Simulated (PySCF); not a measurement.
Positional isomers: azulene chloro. Gas-phase values, no solvent. Strings in code marks are SMILES.

These are B3LYP-D3(BJ)/def2-TZVP // PBE0-D3(BJ)/def2-SVP (PySCF 2.14.0) values and carry that method's errors. B3LYP has the VWN-RPA correlation part, as in Gaussian. Delta-SCF ions had no search for a lower state. Excitations are Tamm–Dancoff values on a coarser integration grid. The basis has no diffuse functions, so Rydberg states are missing or too high.

| species | vertical ionisation energy (Delta-SCF) (eV) | HOMO (eV) | S1 excitation (TDA) (eV) | LUMO (eV) |
|---|---|---|---|---|
| `c1(Cl)cc2cccccc-2c1` | 7.55 | -5.82 | 2.58 | -2.41 |
| `Clc1ccc2cccccc1-2` | 7.28 | -5.56 | 2.28 | -2.46 |
| `c1(ccccc2-c1ccc2)Cl` | 7.48 | -5.74 | 2.47 | -2.44 |
